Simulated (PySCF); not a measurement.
Method: ωB97X-D3(BJ)/def2-TZVP // PBE0-D3(BJ)/def2-SVP in PySCF 2.14.0. Gas-phase values, no solvent. One relaxed conformer stands for a flexible species; it need not be the lowest. Excitations are Tamm–Dancoff values on a coarser integration grid. The basis has no diffuse functions, so Rydberg states are missing or too high.

Reference species (SMILES): `Bc1cc(C#C)c2sccc2c1` (neutral, multiplicity 1).

- S1–T1 gap (TDA) = 1.18 eV
- HOMO–LUMO gap = 8.43 eV
- HOMO = -8.57 eV
- LUMO = -0.14 eV

After one change: the S1–T1 gap (TDA) rises by 0.08 eV; the HOMO–LUMO gap falls by 0.23 eV; the HOMO falls by 0.10 eV; the LUMO drops by 0.33 eV.

Problem. Which change was made? The new species is one of these.
A) `Bc1ccc(C#C)c2ccsc12`
B) `Bc1c(C#C)sc2ccccc12`
C) `Bc1c(C#C)ccc2sccc12`
D) `Bc1cc2c(C#C)cccc2s1`

Solution. C, `Bc1c(C#C)ccc2sccc12`
